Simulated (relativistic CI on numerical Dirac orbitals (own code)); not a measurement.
**Fr LXV: sensitivity of the levels to the model**

Base calculation: Dirac-Coulomb-Breit CI, orbitals from a KLI potential per configuration, model QED, unscaled Slater integrals.

Configuration list (outside the closed core [Ne]): 3s2 3p6 3d5, 3s2 3p5 3d6, 3s2 3p4 3d7, 3s 3p6 3d6, 3p6 3d7, 3s 3p5 3d7, 3s2 3p6 3d4 4s, 3s2 3p6 3d4 4p, 3s2 3p4 3d6 4s, 3s2 3p5 3d5 4s, 3s2 3p6 3d4 4f, 3s2 3p6 3d3 4s2, 3s 3p6 3d5 4s. Levels of other configurations are missing.

Variants: (1) only the first configuration. Shifts of the energy above 3s2 3p6 3d5 2D_5/2, in eV, for the lowest level and the first level of each name with at least 55 % of one term (blank where a level changes its place among those of its configuration and J or its character, or is not in the variant):

```tsv
Level	Base	Δ(1)
3s2 3p6 3d5 2D_5/2	0.000	0.000
3s2 3p6 3d5 2D_3/2	194.691	+0.737
3s2 3p6 3d5 4G_9/2	301.069	-1.758
3s2 3p6 3d5 2I_13/2	304.067	-2.590
3s2 3p6 3d5 4D_1/2	308.637	-0.817
3s2 3p6 3d5 2G_7/2	319.940	-0.988
3s2 3p6 3d5 4F_5/2	323.264	-0.392
3s2 3p6 3d5 2P_3/2	362.040	+0.497
3s2 3p5 3d6 4H°_13/2	683.207	
3s2 3p5 3d6 4I°_15/2	692.942
```

At this charge energies of transitions that change n are usually good to better than 1 %, and those within a shell (Δn = 0) to a few per cent.

Ionisation energy from the two ground configurations alone: base 7171.99 eV. The NIST ASD value (theoretical) is 7172 eV.

LS names give the leading component of a level, which can be under half, so a name can repeat, a term be missing and a line seem to break the LS rules.

Timing: of two timed runs behind this, the shorter took 0.03 s of wall time and the longer 0.99 s, on one thread (processor not recorded).
